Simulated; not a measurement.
Species: the radon ion Rn4+. Configuration: [Hg] 6p2. All-electron calculation, scalar-relativistic Kohn-Sham, SCAN, spin-polarised, spherical densities, finite nucleus; open shells are filled with parallel spins first (spin-orbit coupling, left out, can overturn this in heavy ions); meta-GGA in the generalised Kohn-Sham scheme; Fermi nuclear charge, rms radius 5.6915 fm. Program: a radial shooting solver on a logarithmic mesh with Libxc functionals. Some entries of the table are withheld. Estimate them.

| orbital | occ. | eigenvalue (Ry) | <r> (bohr) |
|---|---|---|---|
| 1s up | 1 | -7254.993 | 0.01504 |
| 1s down | 1 | -7254.989 | 0.01504 |
| 2s up | 1 | -1326.211 | 0.06323 |
| 2s down | 1 | -1326.208 | 0.06323 |
| 2p up | 3 | -1125.113 | 0.05799 |
| 2p down | 3 | -1125.109 | 0.05799 |
| 3s up | 1 | -328.7708 | 0.1630 |
| 3s down | 1 | -328.7676 | 0.1630 |
| 3p up | 3 | -271.6253 | 0.1659 |
| 3p down | 3 | -271.6215 | 0.1659 |
| 3d up | 5 | -216.6528 | 0.1507 |
| 3d down | 5 | -216.6485 | 0.1507 |
| 4s up | 1 | -81.38664 | 0.3564 |
| 4s down | 1 | -81.38235 | 0.3565 |
| 4p up | 3 | -62.59575 | 0.3812 |
| 4p down | 3 | -62.59201 | 0.3812 |
| 4d up | 5 | -41.84208 | 0.3986 |
| 4d down | 5 | -41.83651 | 0.3986 |
| 4f up | 7 | -19.31181 | 0.4071 |
| 4f down | 7 | -19.30351 | 0.4071 |
| 5s up | 1 | -18.26510 | 0.7697 |
| 5s down | 1 | -18.26424 | 0.7707 |
| 5p down | 3 | -12.79102 | 0.8694 |
| 5p up | 3 | -12.78444 | 0.8691 |
| 5d up | 5 | -6.64323 | (1) |
| 5d down | 5 | -6.62585 | (2) |
| 6s up | 1 | -4.65637 | (3) |
| 6s down | 1 | -4.49702 | (4) |
| 6p up | 2 | -3.38649 | 2.077 |

Answer. 
(1) 5d up <r> (bohr): 1.067
(2) 5d down <r> (bohr): 1.061
(3) 6s up <r> (bohr): 1.764
(4) 6s down <r> (bohr): 1.738

Run time: the calculation behind this took 0.36 s of wall time on one thread (processor not recorded).
